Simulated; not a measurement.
# Abstraction of Br: C3H4BrF + InH2 → C3H4F + InH2Br

Species: C3H4BrF `FC/C=C\Br`, singlet; InH2 `[InH2]`, doublet; C3H4F `[H]/[C]=C/CF`, doublet; InH2Br `[Br][InH2]`, singlet. A radical takes Br: the energy is the difference in strength between the C–Br bond broken and the In–Br bond made.

Shapes, held fixed at every level: PBE0-D4/def2-TZVP. Flexible molecules stand in one conformer, not always the lowest. Programs: an electronic-structure code. Electronic energies: no zero-point or thermal term.

Task: Estimate ΔE of this reaction.

Result: B2PLYP/def2-TZVPP gives ΔE = -24.7 kJ/mol; the levels span -82.2 to -9.1. The median of the levels is -24.7. No measured value is set beside it here. Spin contamination: C3H4F (⟨S²⟩ up to 0.93). Open shells run unrestricted unless RO is named. For atoms past krypton def2 sets carry core potentials with scalar relativity. Relativity is left out for Br unless named. Correlated rows may include outer-core shells of Br, In, which these sets cover unevenly. Core time is wall time times threads, on shared x86 and Arm servers, and rough.

```csv
level,kind,ΔE (kJ/mol),core time (sum over the molecules)
HF/def2-TZVPP,Hartree–Fock,-82.2,–
PBE-D4/def2-TZVPP,GGA,-9.1,19 s
r2SCAN-D4/def2-TZVPP,meta-GGA,-31.9,35 s
B3LYP-D4/def2-TZVPP,global hybrid,-20.1,29 s
wB97M-V/def2-TZVPP,range-separated hybrid,-22.2,78 s
wB97X-V/def2-TZVPP,range-separated hybrid,-28.4,55 s
B2PLYP/def2-TZVPP,double hybrid,-24.7,39 s
```

Time and hardware: 30 timed runs behind this (inputs of 3 to 9 atoms) took 0.9 s to 3.1 min of wall time each (median 4.2 s), on 2 to 4 threads of various AMD EPYC, Arm Neoverse and Intel Xeon processors (where recorded), plus one NVIDIA H100 GPU for one of the runs. Some hosts and some GPUs were shared, so the times are rough. The program was a development build.
